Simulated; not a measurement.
`[OH][Zn][SiH3]` + H₂Se → `[OH][Zn][SeH]` + SiH₄ at 298.15 K and 1 bar (cleavage of the Zn–Si bond).

Calculated with an electronic-structure code (gas phase, PBE0-D4/def2-TZVP geometries, no zero-point term in ΔE). CCSD(T)/CBS adds triple-zeta CCSD(T) − MP2 to the extrapolated MP2 energy (def2 sets, frozen cores). This one scheme is used for every species. For Se outer-core shells are correlated without core-valence functions, which leaves a few kJ/mol of doubt a bond. Scalar relativity is left out up to krypton. One conformer a species, not always the lowest.

```csv
species,CCSD(T)/CBS energy (Eh),H − E (kJ/mol),S (J/(mol·K))
`[OH][Zn][SiH3]`,-2145.05450,116.0,338.1
H₂Se,-2401.89790,45.8,219.1
`[OH][Zn][SeH]`,-4255.52022,71.5,321.2
SiH₄,-291.46306,92.1,204.8
```

H − E and S are ideal-gas, rigid-rotor, harmonic terms from PBE0-D4/def2-TZVP, for one conformer and one mirror image of each species. 1 Eh = 2625.50 kJ/mol, R = 8.31446 J/(mol·K).

Task: By hand: ΔE, ΔH, ΔS and ΔG.

Result: ΔE = (-4255.52022) + (-291.46306) − (-2145.05450) − (-2401.89790) = -0.03088 Eh = -81.1 kJ/mol. Δ(H − E) = 71.5 + 92.1 − 116.0 − 45.8 = 1.8, so ΔH = -79.3 kJ/mol. ΔS = 321.2 + 204.8 − 338.1 − 219.1 = -31.2 J/(mol·K). ΔG = -79.3 − 298.15 × (-31.2)/1000 = -70.0 kJ/mol.

Task: By hand: the equilibrium constant, and the temperature at which ΔG would vanish if ΔH and ΔS stayed fixed.

Result: log₁₀ K = −ΔG/(RT ln 10) = 12.3. ΔG = 0 at ΔH/ΔS = 2542 K, far beyond where these terms or the molecules hold.

ΔH outweighs TΔS. A doubt of 5 kJ/mol in ΔE shifts log₁₀ K by 0.9 here. Other conformers and mirror images would add mixing entropy, several J/(mol·K) or more a flexible species. Modes under 60 cm⁻¹, often nearly free rotors, make the harmonic entropy too high. These are equilibria of isolated gas molecules and say nothing of rates. Largest T1 diagnostic: 0.016 (customary marks: 0.02 for closed shells, 0.045 for open ones).

Wall-clock times of runs on species here (3 to 7 atoms): PBE0-D4/def2-TZVP relaxation (4 runs), 2 to 52 s each; PBE0-D4/def2-TZVP vibrational analysis (4 runs), 4.5 s to 2.5 min each. They ran on 2 threads of various AMD EPYC and Arm Neoverse processors (where recorded). Some hosts were shared with other jobs. The program was a development build.
